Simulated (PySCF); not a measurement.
Isomers of C7H9NO, mass 123.068 u with the commonest isotopes. Theory: PBE0-D3(BJ)/def2-SVP geometry optimisation, gas phase in PySCF. One conformer each, none proved a minimum here; rigid rotors.

Question: Order these by rotational constant C, smallest first.
A. `[CH3:1][O:2][CH2:3][c:4]1[cH:5][cH:6][cH:7][cH:8][n:9]1` with C1–O2–C3–C4 -77°, O2–C3–C4–C5 -25°
B. `[CH2:1]=[C:2]=[C:3]=[CH:4][CH2:5][NH:6][C:7]([CH3:8])=[O:9]` with C3–C4–C5–N6 -119°, C4–C5–N6–C7 -112°, C5–N6–C7–C8 178°
C. `[CH3:1][O:2][CH2:3][c:4]1[cH:5][cH:6][cH:7][n:8][cH:9]1` with C1–O2–C3–C4 -178°, O2–C3–C4–C5 16°
D. `[CH3:1][O:2][c:3]1[cH:4][cH:5][cH:6][cH:7][c:8]1[NH2:9]` with C1–O2–C3–C4 0° (o-anisidine)
E. `[CH2:1]=[CH:2][C:3]([CH:4]=[CH2:5])=[N:6][C:7]([CH3:8])=[O:9]` with C1–C2–C3–C4 169°, C2–C3–C4–C5 -14°, C3–N6–C7–C8 -120°

Answer: B (512.1 MHz), C (781.9 MHz), E (878.8 MHz), A (937.2 MHz), D (982.1 MHz).

Question: Order these by out-of-plane moment Σ m c² = (Ia + Ib − Ic)/2, smallest first.
A. `[CH3:1][O:2][c:3]1[cH:4][cH:5][cH:6][cH:7][c:8]1[NH2:9]` with C1–O2–C3–C4 0° (o-anisidine)
B. `[CH3:1][O:2][CH2:3][c:4]1[cH:5][cH:6][cH:7][cH:8][n:9]1` with C1–O2–C3–C4 -77°, O2–C3–C4–C5 -25°
C. `[CH2:1]=[C:2]=[C:3]=[CH:4][CH2:5][NH:6][C:7]([CH3:8])=[O:9]` with C3–C4–C5–N6 -119°, C4–C5–N6–C7 -112°, C5–N6–C7–C8 178°
D. `[CH2:1]=[CH:2][C:3]([CH:4]=[CH2:5])=[N:6][C:7]([CH3:8])=[O:9]` with C1–C2–C3–C4 169°, C2–C3–C4–C5 -14°, C3–N6–C7–C8 -120°
E. `[CH3:1][O:2][CH2:3][c:4]1[cH:5][cH:6][cH:7][n:8][cH:9]1` with C1–O2–C3–C4 -178°, O2–C3–C4–C5 16°

Answer: A (1.81 u·Å²), E (3.99 u·Å²), C (19.39 u·Å²), B (30.32 u·Å²), D (39.94 u·Å²).

Question: Order these by dipole moment, smallest first.
A. `[CH3:1][O:2][CH2:3][c:4]1[cH:5][cH:6][cH:7][cH:8][n:9]1` with C1–O2–C3–C4 -77°, O2–C3–C4–C5 -25°
B. `[CH3:1][O:2][CH2:3][c:4]1[cH:5][cH:6][cH:7][n:8][cH:9]1` with C1–O2–C3–C4 -178°, O2–C3–C4–C5 16°
C. `[CH2:1]=[C:2]=[C:3]=[CH:4][CH2:5][NH:6][C:7]([CH3:8])=[O:9]` with C3–C4–C5–N6 -119°, C4–C5–N6–C7 -112°, C5–N6–C7–C8 178°

Answer: A (1.75 D), B (2.67 D), C (3.45 D).

| SMILES | point group | Ia (u·Å²) | Ib (u·Å²) | Ic (u·Å²) | κ | μa (D) | μb (D) | μc (D) |
| --- | --- | --- | --- | --- | --- | --- | --- | --- |
| COCc1cccnc1 | C1 | 101.91 | 552.40 | 646.33 | -0.94 | 2.59 | 0.52 | 0.41 |
| C=C=C=CCNC(C)=O | C1 | 80.04 | 945.56 | 986.83 | -0.99 | 1.29 | 3.17 | 0.40 |
| COCc1ccccn1 | C1 | 131.50 | 468.40 | 539.25 | -0.90 | 0.77 | 1.38 | 0.77 |
| COc1ccccc1N | – | 195.11 | 323.11 | 514.61 | -0.28 | 1.49 | 0.40 | 0.89 |
| C=CC(C=C)=NC(C)=O | C1 | 231.04 | 423.92 | 575.09 | -0.52 | 2.58 | 0.06 | 2.38 |

Time and hardware: 5 timed runs behind this (PBE0-D3(BJ)/def2-SVP geometry optimisation; inputs of 18 atoms) needed 1.7 to 2.6 min of wall time each (median 2 min), on one thread (processor not recorded).
